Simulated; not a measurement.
Problem. The mean radii <r> (bohr) of the occupied orbitals of an atom or ion are listed with their occupations. Method: Dirac Kohn-Sham, exchange-only PBE, spin-unpolarised, spherical densities, finite nucleus; Fermi nuclear charge, rms radius of each element as measured or else 0.836 A^(1/3) + 0.57 fm; computed with a radial shooting solver on a logarithmic mesh with Libxc functionals.

orbital  occ.      <r>
1s1/2       2  0.01240
2s1/2       2  0.05117
2p1/2       2  0.04100
2p3/2       4  0.05208
3s1/2       2   0.1336
3p1/2       2   0.1250
3p3/2       4   0.1448
3d3/2       4   0.1244
3d5/2       6   0.1301
4s1/2       2   0.2887
4p1/2       2   0.2858
4p3/2       4   0.3240
4d3/2       4   0.3183
4d5/2       6   0.3293
4f5/2       6   0.3132
4f7/2       8   0.3185
5s1/2       2   0.5902
5p1/2       2   0.6090
5p3/2       4   0.6897
5d3/2       4   0.7583
5d5/2       6   0.7863
6s1/2       2    1.308
6p1/2       2    1.463
6p3/2       4    1.744
5f5/2       6    1.183
7s1/2       1    3.667
5f7/2       4    1.236

Name the element and its charge. Open shells, if any, fill j = l - 1/2 first.

Solution. Z = 98, californium, charge +1: Cf+ in [Rn] 5f10 7s1. The 1s radius gives Z: for a bare nucleus <r> = (2 gamma + 1)/(2Z) with gamma = sqrt(1 - (Z/c)^2), 0.01223 bohr for Z = 98, and screening makes it slightly larger (0.01240 here). The occupations add up to 97, and the charge is Z minus that.

Run time: the calculation behind this needed 0.23 s of wall time on one thread (processor not recorded).
